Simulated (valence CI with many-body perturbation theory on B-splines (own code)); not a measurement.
Rf XCII: what the settings do

Computed by configuration interaction combined with many-body perturbation theory (CI+MBPT): three valence electrons over a frozen Dirac-Fock core [Ne], a basis of 6 s, 6 p, 5 d, 3 f, 1 g functions for each j, with the one-electron correlation potential Σ1 (screened to all orders), the two-electron term Σ2, the three-electron term Σ3, Breit, model QED; selected single and double excitations, second order for the rest, scaled by the run's own slope (own B-spline code, finite nucleus).

The last digits are not significant, and no measured levels were compared; by estimate large intervals hold to a few tenths of a per cent, small ones and those within an open d or f shell to about a per cent.

The reference run has the lowest level (3s^2 3p1/2) J=1/2 and an ionisation energy of 15984.6 eV. Its largest variational space holds 2880 state functions.

Levels are named by their leading jj configuration (3d3/2^4 stands for four electrons in 3d with j = 3/2), which in mixed levels can hold well under half, so a name can repeat and another be missing. Letters in brackets count levels of one name in rising energy.

Changed runs:
A. scale of Σ1 1 → 0; highest l in the core sums 6 → 3
B. size limit of the variational space 10000 → 3000
C. correlating orbitals by l 3 3 3 2 1 → 4 4 3 0 0
D. Davidson tolerance 2e-05 → 0.03 (bad on purpose)

Excitation energies of the reference run in cm⁻¹, and shifts in cm⁻¹:

```csv
Level,Reference,A,B,C,D
(3s 3p1/2^2) J=1/2,2417520,+3467,0,+318,0
(3s^2 3p3/2) J=3/2,16147200,-4484,0,-212,0
(3s 3p1/2 3p3/2) J=3/2 [a],18145500,-1048,0,-756,0
(3s 3p1/2 3p3/2) J=5/2,18384000,-1051,0,-29,+0.1
(3s 3p1/2 3p3/2) J=3/2 [b],18557100,-1139,0,+134,0
(3s 3p1/2 3p3/2) J=1/2,18763800,-1056,0,+360,0
(3s^2 3d3/2) J=3/2,19163900,-1274,+0.1,+2771,0
(3s 3p1/2 3d3/2) J=3/2 [a],20740000,+2087,0,+218,0
(3s 3p1/2 3d3/2) J=5/2,20997600,+2070,0,+1425,0
(3p1/2^2 3p3/2) J=3/2,21025900,+2228,0,+689,0
(3s 3p1/2 3d3/2) J=1/2,21369900,+2014,+0.1,+2787,0
(3s 3p1/2 3d3/2) J=3/2 [b],21559000,+2102,0,+2629,0
Ionisation energy (eV),15984.6,-1.6,0,-0.11,0
```

Time and hardware: 5 timed runs behind this took 12 to 15 s of wall time each (median 12 s), on one thread of Arm Neoverse N1. The hosts were shared with other jobs, which can slow a run.
